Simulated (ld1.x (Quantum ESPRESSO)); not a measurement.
# Scattering properties, PAW potential for curium (Cm)

ld1.x (Quantum ESPRESSO) 7.5 input, shortened:

```
&input
   title='Cm', zed=96., rel=1, dft='PZ', iswitch=3,
   config='[Rn] 5f8 6d0 7s2 7p0'
 /
 &inputp
   pseudotype=3, lpaw=.true., tm=.true., lloc=-2, rcloc=2.05,
   nlcc=.true., rcore=0.70,
   which_augfun='PSQ', rmatch_augfun_nc=.true.
 /
8
6S  1  0   2.00   0.00  2.05  2.45  0.0
7S  2  0   2.00   0.00  2.05  2.45  0.0
6P  2  1   6.00   0.00  2.90  3.30  0.0
7P  3  1   0.00   0.00  2.90  3.30  0.0
6D  3  2   0.00   0.00  2.35  3.90  0.0
6D  3  2   0.00   2.05  2.35  3.90  0.0
5F  4  3   8.00   0.00  1.25  1.30  0.0
5F  4  3   0.00   0.30  1.25  1.30  0.0
 &test
   configts(1)='5f8 6s2 6p6 6d0 7s2 7p0'
 /
```

The phase is arctan(r·u′/u) with u = r·R(r), unwrapped; energies in Ry, scanned from -6 to 5 Ry. A pole is an energy at which the radial function vanishes at the test radius. The pseudo phase is shifted by a multiple of π to meet the all-electron one at the reference energy, and phase errors are pseudo minus all-electron; the curves can meet again beyond the range given. Levels narrower than the energy grid can be missing from the lists of poles.

```csv
channel,radius (bohr),reference energy (Ry),"poles, all-electron","poles, pseudo",unbroken range about the reference energy with phases within 0.05 rad,phase error 1 Ry above the reference energy (rad)
s,4.23,-0.30,"-3.89, 0.27, 3.63","-3.89, 0.27, 2.94",below 1.3,-0.004
p,4.23,-0.07,"-1.71, 1.16, 4.89","-1.71, 1.11",-2.1 to 2.3,-0.009
d,4.23,-0.09,"0.18, 2.64","0.18, 2.63",below 1.1,-0.018
f,4.23,-0.24,"-0.22, 1.84, 4.90","-0.22, 1.84, 4.91",the whole range,-0.000
```

The ghost test of this file was not conclusive. Its overlap operator is not positive definite in a basis up to 400 Ry (lowest eigenvalue p -0.27), so the file is unfit for use: the generalised eigenproblem breaks down once the basis is large enough, and its test numbers describe a broken file.

Phases in the s channel:

```json
{"E (Ry)": "-6.00", "all-electron": "1.470", "pseudo": "1.470"}
{"E (Ry)": "-5.48", "all-electron": "1.465", "pseudo": "1.465"}
{"E (Ry)": "-4.96", "all-electron": "1.459", "pseudo": "1.459"}
{"E (Ry)": "-4.44", "all-electron": "1.452", "pseudo": "1.452"}
{"E (Ry)": "-3.92", "all-electron": "1.440", "pseudo": "1.440"}
{"E (Ry)": "-3.40", "all-electron": "-1.708", "pseudo": "-1.708"}
{"E (Ry)": "-2.88", "all-electron": "-1.723", "pseudo": "-1.723"}
{"E (Ry)": "-2.36", "all-electron": "-1.743", "pseudo": "-1.743"}
{"E (Ry)": "-1.84", "all-electron": "-1.775", "pseudo": "-1.775"}
{"E (Ry)": "-1.32", "all-electron": "-1.835", "pseudo": "-1.835"}
{"E (Ry)": "-0.80", "all-electron": "-2.017", "pseudo": "-2.017"}
{"E (Ry)": "-0.28", "all-electron": "-4.001", "pseudo": "-4.001"}
{"E (Ry)": "0.24", "all-electron": "-4.700", "pseudo": "-4.701"}
{"E (Ry)": "0.76", "all-electron": "-4.854", "pseudo": "-4.859"}
{"E (Ry)": "1.28", "all-electron": "-5.076", "pseudo": "-5.123"}
{"E (Ry)": "1.80", "all-electron": "-6.630", "pseudo": "-7.122"}
{"E (Ry)": "2.32", "all-electron": "-7.612", "pseudo": "-7.708"}
{"E (Ry)": "2.84", "all-electron": "-7.763", "pseudo": "-7.836"}
{"E (Ry)": "3.36", "all-electron": "-7.829", "pseudo": "-7.939"}
{"E (Ry)": "3.88", "all-electron": "-7.875", "pseudo": "-8.375"}
{"E (Ry)": "4.40", "all-electron": "-7.920", "pseudo": "-10.781"}
{"E (Ry)": "4.92", "all-electron": "-7.984", "pseudo": "-10.927"}
```

The calculation behind this took 3.7 s of wall time on one thread (processor not recorded).
